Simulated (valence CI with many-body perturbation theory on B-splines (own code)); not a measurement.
The numbers below are computed, except where a source is named.
# Th IX: what the settings do

Method: valence CI with perturbative core correlation (CI+MBPT): four valence electrons over a frozen Dirac-Fock core [Xe] 4f14 5d10, radial functions for each j: 5 s, 5 p, 5 d, 5 f, 2 g, with the one-electron correlation potential Σ1 (screened to all orders), the two-electron term Σ2, the three-electron term Σ3, Breit, model QED; selected single and double excitations, second order for the rest, scaled by the run's own slope (own B-spline code, finite nucleus).

No measured spectrum was set against this ion. As an estimate, levels hold to about 250 cm⁻¹ or 0.2 % of their energy and the worst to 1 %, as in measured heavy ions of charge 2 to 7; those with d or f electrons hold less well.

The reference run has the lowest level (6s^2 6p1/2^2) J=0 and an ionisation energy of 119.127 eV. Its largest variational space holds 10000 state functions.

Levels are named by their leading jj configuration (3d3/2^4 stands for four electrons in 3d with j = 3/2), which in mixed levels can hold well under half, so a name can repeat and another be missing. Letters in brackets count levels of one name in rising energy.

Reference levels: (6s^2 6p1/2 6p3/2) J=1 73852, (6s^2 6p1/2 6p3/2) J=2 80711, (6s^2 6p3/2^2) J=2 159934, (5f5/2 6s^2 6p1/2) J=3 175990, (6s^2 6p3/2^2) J=0 178570, (5f7/2 6s^2 6p1/2) J=3 185776, (5f5/2 6s^2 6p1/2) J=2 186648, (5f7/2 6s^2 6p1/2) J=4 188420, (6s 6p1/2^2 6p3/2) J=2 219358, (6s 6p1/2^2 6p3/2) J=1 242124, (5f5/2 6s^2 6p3/2) J=3 256574, (5f7/2 6s^2 6p3/2) J=4 [a] 261231 cm⁻¹.

(1) Rank these changes by the mean size of the shift of these levels, smallest first.
A. hole-hole ladder in Σ2 on → off; cutoff of virtual states (hartree) 16200 → 8000
B. three-electron term on → off
C. highest l in the core sums 6 → 1

## Answers

(1) A (51 cm⁻¹), B (240 cm⁻¹), C (5400 cm⁻¹).

Cost: 4 timed runs behind this needed 69 s to 2.4 min of wall time each, on one thread of Arm Neoverse N1. The hosts were shared, so the times are rough.
